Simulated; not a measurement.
Reactions of H5OPSSi (`O[SiH2]PS`).

Program: an electronic-structure code. Geometries: PBE0-D4/def2-TZVP. ΔE: electronic, gas phase. CCSD(T)/CBS adds triple-zeta CCSD(T) − MP2 to the extrapolated MP2 energy (def2 sets, frozen cores). This one scheme is used for every species. DFT in def2-TZVPP. Elements past krypton have def2 core potentials. For Ga, Ge, Mg, Sn outer-core shells are correlated without core-valence functions, which leaves a few kJ/mol of doubt a bond. Scalar relativity is left out up to krypton. Each species was taken in one conformer, which may not be the lowest. Close contacts that the SMILES don't draw, and that count in the energies: Ga···S 2.53 Å in `S[PH][GaH2]`.

```
                                                   reaction  r2SCAN-D4 (kJ/mol)  PBE-D4 (kJ/mol)  CCSD(T)/CBS(def2) (kJ/mol)
  `O[SiH2]PS` + `C[SiH](O)Cl` → `C[SiH](Cl)[SiH2]O` + `OPS`                 126              112                         129
           `O[SiH2]PS` + `[GaH3]` → `S[PH][GaH2]` + silanol                 -40              -38                         -44
                `O[SiH2]PS` + SiH₄ → `O[SiH2]P[SiH3]` + H₂S                 -22              -21                         -22
    `O[SiH2]PS` + `C=C[SiH2]N` → `C=C[SiH2]N[SiH2]O` + `PS`                 -47              -36                         -53
                          `O[SiH2]PS` + H₂ → `PS` + silanol                  14               20                           8
  `O[SiH2]PS` + `[CH3][SnH3]` → `[CH3][SnH2][SiH2]O` + `PS`                  12               10                           7
`O[SiH2]PS` + `O[CH2][GeH3]` → `O[SiH2][CH2][GeH3]` + `OPS`                -105              -94                        -109
`O[SiH2]PS` + `C[O][Mg][OH]` → `O[SiH2]PO` + `C[O][Mg][SH]`                  20               21                          22
                      `O[SiH2]PS` + H₂O → `O[SiH2]PO` + H₂S                  38               43                          40
                                `O[SiH2]PS` → `OP([SiH3])S`                  86               77                          92
```

Largest T1 diagnostic: 0.014, for `S[PH][GaH2]`.

Wall times of runs on species here (2 to 15 atoms): PBE-D4/def2-TZVPP single point (23 runs), 0.1 to 8 s each on 2 to 4 threads, plus one NVIDIA H100 GPU for one of the runs; r2SCAN-D4/def2-TZVPP single point (23 runs), 0.2 to 12 s each on 2 to 4 threads, plus one NVIDIA H100 GPU for one of the runs; CCSD(T)/def2-TZVPP single point (23 runs), 0.1 s to 6.7 min each on 2 to 4 threads, plus one NVIDIA H100 GPU for 2 of the runs; PBE0-D4/def2-TZVP vibrational analysis (19 runs), 0.15 s to 5.3 min each on 2 to 4 threads. They ran on various AMD EPYC, Arm Neoverse and Intel Xeon processors (where recorded). Some hosts and some GPUs were shared, and the program was a development build.
